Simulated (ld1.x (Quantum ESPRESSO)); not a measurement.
# oxygen (O): PAW pseudisation with Wu–Cohen, scalar-relativistic reference atom.

The input file (ld1.x (Quantum ESPRESSO) 7.5):

```
&input
   title='O', zed=8., rel=1, dft='WC', iswitch=3,
   config='[He] 2s2 2p4 3d-2',
   nld=3, rlderiv=2.55, eminld=-40.0, emaxld=5.0, deld=0.1
 /
 &inputp
   pseudotype=3, lpaw=.true., tm=.true., lloc=-2, rcloc=1.65,
   nlcc=.false.,
   which_augfun='PSQ', rmatch_augfun=0.25,
   file_pseudopw='O.UPF', file_wfcaegen='ae.wfc', file_wfcncgen='nc.wfc', file_beta='beta', file_chi='chi', file_wfcusgen='us.wfc'
 /
6
1S  1  0   2.00   0.00  0.35  0.40  0.0
2S  2  0   2.00   0.00  0.35  0.40  0.0
2P  2  1   4.00   0.00  2.00  2.35  0.0
2P  2  1   0.00   0.70  2.00  2.35  0.0
3D  3  2  -2.00   0.40  1.35  1.75  0.0
3D  3  2  -2.00   2.00  1.35  1.75  0.0
 &test
   configts(1)='1s2 2s2 2p4'
 /
```

Command:

```bash
ld1.x < O.in > O.out
```

Resulting log (shortened: banner, matrices, multipoles, cross overlaps and the repeated all-electron block are left out):

```
[... start of the log left out ...]
     normalization and overlap integrals

     s(1S/1S) =  1.000000  <r> =   0.1998  <r2> =    0.0540  r(max) =   0.1298
     s(2S/2S) =  1.000000  <r> =   1.1415  <r2> =    1.5862  r(max) =   0.8677
     s(2P/2P) =  1.000000  <r> =   1.2621  <r2> =    2.1226  r(max) =   0.8151

     ------------------------ End of All-electron run ------------------------

     --------------------- Generating PAW atomic setup --------------------

      Generating local potential from pseudized AE potential:
      Matching radius rcloc =   1.6500
      Enforcing V''(0)=0 (lloc=-2)

      Local pseudo, rcloc= 1.641 Estimated cut-off energy=    11.66 Ry

      Computing core charge for PAW:
      Integrated core pseudo-charge :   0.00
      Wfc-us  1S rcutus= 0.405  Estimated cut-off energy=   314.99 Ry
      Wfc-us  2S rcutus= 0.405  Estimated cut-off energy=   686.38 Ry
      Wfc-us  2P rcutus= 2.329  Estimated cut-off energy=    15.10 Ry
      Wfc-us  2P rcutus= 2.329  Estimated cut-off energy=    30.13 Ry
      Wfc-us  3D rcutus= 1.769  Estimated cut-off energy=    32.65 Ry
      Wfc-us  3D rcutus= 1.769  Estimated cut-off energy=    34.38 Ry

     Required augmentation: PSQ   radius:    0.250000

     Q pseudized with Bessel functions
     Expected ecutrho=    5919.5762 due to l1=  0   l2=  2

 %%%%%%%%%%%%%%%%%%%%%%%%%%%%%%%%%%%%%%%%%%%%%%%%%%%%%%%%%%%%%%%%%%%%%%%%%%%%%%
     Error in routine new_paw_hamiltonian (1):
     negative rho
 %%%%%%%%%%%%%%%%%%%%%%%%%%%%%%%%%%%%%%%%%%%%%%%%%%%%%%%%%%%%%%%%%%%%%%%%%%%%%%

     stopping ...
```

The run stopped because the spherical valence density built from the smooth waves and the augmentation charge turned negative at some radius.

The run took about 0.12 s on one core of a shared server CPU.
